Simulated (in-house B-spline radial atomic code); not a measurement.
Radial electron density of Pa XXXV (Pa34+), [Kr] 4d10 4f11. Method: scalar-relativistic (X2C) B3LYP, spin-polarised, spherical fractional occupations, exact exchange averaged over the configuration, Fermi nucleus of rms radius 5.69952 fm. Calculated with an all-electron radial atomic-structure program (B-spline basis).

One-electron X2C: radii and densities carry no picture-change correction, so inner-shell <1/r> comes out high (for 1s by about 2 % at Z = 33, 5 % at 54, 10 % at 75, 30 % at 118) and <r> low.

Columns: r (bohr), 4πr²n(r) (electrons per bohr), bar.

```
 0.00022    5.932 #
0.000264    7.475 ##
0.000317    9.376 ##
0.000381    11.72 ###
0.000458     14.6 ####
 0.00055    18.08 #####
0.000661    22.32 ######
0.000794    27.42 #######
0.000954    33.52 ########
 0.00115    40.87 ##########
 0.00138    49.26 ############
 0.00165    58.67 ###############
 0.00199    69.76 #################
 0.00239    81.65 ####################
 0.00287    94.22 #######################
 0.00344    106.8 ###########################
 0.00414    118.9 ##############################
 0.00497    129.1 ################################
 0.00597    136.3 ##################################
 0.00717    139.6 ###################################
 0.00862    138.1 ##################################
  0.0104    132.2 #################################
  0.0124    124.2 ###############################
  0.0149    116.6 #############################
   0.018    114.1 ############################
  0.0216    120.5 ##############################
  0.0259    136.1 ##################################
  0.0311    156.8 #######################################
  0.0374    173.6 ###########################################
  0.0449    176.7 ############################################
   0.054      164 #########################################
  0.0648    145.7 ####################################
  0.0779    138.5 ##################################
  0.0936    150.1 #####################################
   0.112    166.1 #########################################
   0.135    162.2 ########################################
   0.162    132.7 #################################
   0.195    102.4 ##########################
   0.234    97.89 ########################
   0.281    108.9 ###########################
   0.338    104.5 ##########################
   0.406    74.62 ###################
   0.488    37.74 #########
   0.586    13.21 ###
   0.704    3.061 #
   0.846    0.446 
    1.02  0.03666 
    1.22 0.001814
```

On this grid the curve has 4 maxima, near 0.00717, 0.0449, 0.112, 0.281 bohr.

The 4f down radial function P(r) = rR(r), positive near the nucleus:

```json
{"r (bohr)": "0.018", "P": "0.003255"}
{"r (bohr)": "0.0259", "P": "0.01124"}
{"r (bohr)": "0.0374", "P": "0.03701"}
{"r (bohr)": "0.054", "P": "0.1118"}
{"r (bohr)": "0.0779", "P": "0.2987"}
{"r (bohr)": "0.112", "P": "0.6754"}
{"r (bohr)": "0.162", "P": "1.25"}
{"r (bohr)": "0.234", "P": "1.752"}
{"r (bohr)": "0.338", "P": "1.73"}
{"r (bohr)": "0.488", "P": "1.09"}
{"r (bohr)": "0.704", "P": "0.3693"}
{"r (bohr)": "1.02", "P": "0.04918"}
```

Timing: the calculation behind this needed 0.45 s (wall time) on one thread (processor not recorded).
